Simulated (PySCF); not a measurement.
Ti(OH)4 (H₄O₄Ti), SMILES [OH][Ti]([OH])([OH])[OH], multiplicity 1. Heavy atoms are numbered as in [Ti:1]([OH:2])([OH:4])([OH:6])[OH:8]. Hydrogens are named by the atom that carries them.

The structure is a stationary point at PBE-D3(BJ)/def2-SVP. The multiplicity is an assumed one; no other spin state was optimised. The isomer is the one that the SMILES or the coordinates give; other isomers of the formula were not compared. The values are those of a single conformer.

All values below come from PySCF with PBE/def2-TZVP.

ESP charges are fitted to the potential on shells at 1.4 to 2.0 van der Waals radii. Atomic charges (e), one atom of each kind:

```tsv
atom	Mulliken	meta-Löwdin	IAO	ESP fit
Ti1	1.29	1.35	1.39	1.17
O2 (OH)	-0.64	-0.68	-0.71	-0.70
H on O2	0.32	0.35	0.36	0.41
```
